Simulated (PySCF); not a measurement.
Electron correlation in Rn+ (radon, charge +1)

[Xe] 4f14 5d10 6s1 6p5 7s1, high-spin 4P determinant (an excited configuration). Calculation: PySCF 2.14, in aug-cc-pwCVDZ-PP with ECP60MDF (6s5p4d1f, 48 functions); scalar relativity through the core potential. Frozen: 5s2 5p6 5d10; 7 electrons correlated.

```csv
level,correlation energy (mhartree)
CCSD,-582.28
(T),-10199.3
CCSD(T),-10781.6
```

Diagnostics: T1 = 0.12, D1 = 0.4292, largest double amplitude 13.422.

Question: Is a single reference adequate?

Answer: Not fully. Spin-orbit coupling, absent here, splits the open shell strongly. The outer electron is Rydberg-like, and this basis confines it to a smaller radius and binds it less than a complete one would. T1 exceeds 0.03, a sign that the reference determinant is poor. A double-excitation amplitude exceeds 0.15, a sign of near-degeneracy.
